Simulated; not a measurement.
CH3AgOSi⁻, that is Ag(CO)(SiH3) with one electron more. Charge -1, multiplicity 2. Geometry PBE0-D4/def2-SVPD; atoms count from 1.

```xyz
7

Ag    0.346   -0.591    0.647
C     0.598   -2.073    2.114
O     1.242   -2.718    2.870
Si   -0.404    0.998   -1.042
H    -1.880    1.068   -1.408
H     0.217    0.852   -2.421
H    -0.120    2.464   -0.759
```

In the def2 sets Ag takes a core potential; there is no spin–orbit coupling. The highest occupied level of the relaxed charge -1 doublet lies above zero (up to 0.78 eV). By energy differences its removal costs 0.78 eV (each at its own geometry, to the charge 0 singlet, at PBE0-D4/def2-TZVPD); the vertical value is larger still, so the positive level points to self-interaction error. No other spin state of charge -1 was run.

(1) Estimate the Mulliken populations from the PBE0/def2-TZVPD orbitals of the program.

(2) Where does the spin sit?

(3) And the Mayer bond orders between bonded heavy atoms (over 0.3)?

Results:

(1) 
| atom | charge (e) | spin (α − β) | d electrons |
| --- | --- | --- | --- |
| Ag1 | -0.67 | 0.28 | 9.74 |
| C2 | 0.14 | 0.50 | – |
| O3 | -0.33 | 0.18 | – |
| Si4 | 0.08 | 0.02 | – |
| H5 | -0.08 | 0.02 | – |
| H6 | -0.07 | 0.00 | – |
| H7 | -0.07 | 0.00 | – |
Mulliken values and Mayer orders depend strongly on the basis. With diffuse functions, as here, like atoms can get unlike values, and bond orders can come out too low or too high.

(2) Summed by element: Ag 0.28, C 0.50, O 0.18, Si 0.02, H 0.02, of 1 unpaired in all. Largest on single atoms: C2 0.50, Ag1 0.28, O3 0.18.

(3) Ag1–C2 0.73 (2.10 Å); Ag1–Si4 0.87 (2.44 Å); C2–O3 1.96 (1.18 Å).
